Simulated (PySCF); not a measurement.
Isomers C3H7FO2Si2:

A. SMILES CO[Si@@H]1C=C(F)[SiH2]O1
B. SMILES C=C[Si@](O)(C=O)[SiH2]F
C. SMILES FC1=C[C@@H](O[SiH3])O[SiH2]1

Spectrum 1. $^{1}$H NMR (400 MHz, computed): δ 12.26 (m, 1H), 6.70 (m, 1H), 6.52 (m, 1H), 6.31 (m, 1H), 5.65 (m, 1H), 5.60 (m, 1H), 2.15 (br s, 1H). $^{13}$C{$^{1}$H} NMR (computed): δ 248.7 (CH), 145.1 (CH2), 139.1 (CH).

Spectrum 2. $^{1}$H NMR (400 MHz, computed): δ 6.13 (m, 1H), 5.23 (m, 1H), 5.21 (m, 1H), 5.12 (m, 1H), 4.06 (s, 3H). $^{13}$C{$^{1}$H} NMR (computed): δ 192.2 (C), 125.1 (CH), 52.8 (CH3).

Spectrum 3. $^{1}$H NMR (400 MHz, computed): δ 6.50 (m, 1H), 6.32 (m, 1H), 5.43 (m, 1H), 5.24 (m, 1H), 4.81 (s, 3H). $^{13}$C{$^{1}$H} NMR (computed): δ 178.6 (C), 133.0 (CH), 101.1 (CH).

[PySCF 2.14.0 with density-fitted response routines: NMR shieldings at PBE0/pcSseg-1/GIAO; geometry from GFN2-xTB; relativity neglected; averaged over atoms made equivalent by symmetry, fast rotation or ring inversion; single conformer; isolated molecule]

δ = σ(ref) − σ, references computed at the same level: $^{1}$H (31.72 ppm) and $^{13}$C (186.93 ppm) vs TMS. Splittings of carbon signals by F and P are missing where no couplings were computed. Where no couplings were computed, multiplicities follow the n + 1 count of equivalent neighbours, and m marks all less simple cases (inequivalent or close neighbours, rings, F or P nearby). Shifts are as computed. Against solution values, carbons near 30 ppm lie about +3 ppm off and those near 130 ppm about +5 ppm. Of 1309 compounds with measured shifts, 239 miss one by over three times the rms of a fit or turn the order of signals round; such compounds aren't used in these exercises. OH and NH positions are gas-phase values without hydrogen bonding to other molecules.

Task: Match each spectrum to its structure.

Result: 1–B, 2–A, 3–C.

- Spectrum 1 (B): 3 $^{13}$C signals; δC 145.1 is a terminal =CH2 carbon; δC 139.1 is an alkene CH.
- Spectrum 2 (A): 3 $^{13}$C signals; δC 125.1 is an alkene CH; δC 52.8 is a methyl carbon bonded to O.
- Spectrum 3 (C): 3 $^{13}$C signals; δC 133.0 is an alkene CH; δC 101.1 is an sp3 carbon bearing two oxygens.

Run times: 3 timed runs behind this (PBE0/pcSseg-1 NMR shielding; inputs of 15 atoms) needed 31 to 47 s of wall time each, on one thread of Arm Neoverse N1 or Arm Neoverse V1. The hosts were shared with other jobs.
